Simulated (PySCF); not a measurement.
This PySCF input asks for the NMR shieldings of SMILES [AsH2]C, CH₅As; the geometry comes from GFN2-xTB.

```python
import basis_set_exchange as bse
import numpy as np
from pyscf import gto, dft
from pyscf.prop import nmr

atoms = """
C    -0.764800   -0.125484   -0.053867
As    1.096098    0.076963   -0.681754
H    -1.398073    0.608750   -0.551557
H    -1.131748   -1.117325   -0.317370
H    -0.851256    0.006931    1.022267
H     1.365550    1.309213    0.133955
H     1.687563   -0.754142    0.421248
"""
names = dict.fromkeys(["C", "As", "H"], "pcSseg-1")
basis = {el: gto.basis.parse(bse.get_basis(n, elements=[el], fmt="nwchem")) for el, n in names.items()}
mol = gto.M(atom=atoms, basis=basis, charge=0, verbose=0)
mf = dft.RKS(mol, xc="PBE0")
mf.grids.level = 2
mf.grids.alignment = dft.numint.BLKSIZE   # the property module wants whole blocks of grid points
mf.conv_tol = 1e-9
mf.kernel()

calc = nmr.RKS(mf)   # GIAO
C = mf.mo_coeff
Co = C[:, mf.mo_occ > 0]
resp = mf.gen_response(singlet=True, hermi=2)
def vind(x):   # induced exchange potential for any number of trial vectors
    d = np.einsum("pi,xij,qj->xpq", C, 2 * x.reshape(-1, C.shape[1], Co.shape[1]), Co, optimize=True)
    return np.einsum("xpq,pi,qj->xij", resp(d - d.transpose(0, 2, 1)), C, Co, optimize=True).ravel()
mo1, _ = nmr.rhf.solve_mo1(calc, with_cphf=vind)
sigma = calc.kernel(mo1)
for i, s in enumerate(sigma):   # ppm
    print("%2d %-2s %9.2f" % (i, mol.atom_pure_symbol(i), np.trace(s) / 3))
```

Problem. What are the results?

Solution. 
```
 0 C     189.04
 1 As   1759.75
 2 H      31.04
 3 H      31.04
 4 H      30.07
 5 H      28.75
 6 H      28.75
```

These numbers come from an equivalent density-fitted implementation of the same equations, which agrees with the script to about 0.01 ppm for H and up to a few tenths of a ppm for heavy atoms, so last digits may differ.

Relativistic effects, spin–orbit coupling among them, are left out; they matter for As and for the light atoms bonded to it.

Size and cost of the density-fitted run: 83 basis functions, 4.1 s wall time on 1 thread of an Arm Neoverse V1, shared host; peak memory 0.34 GiB.
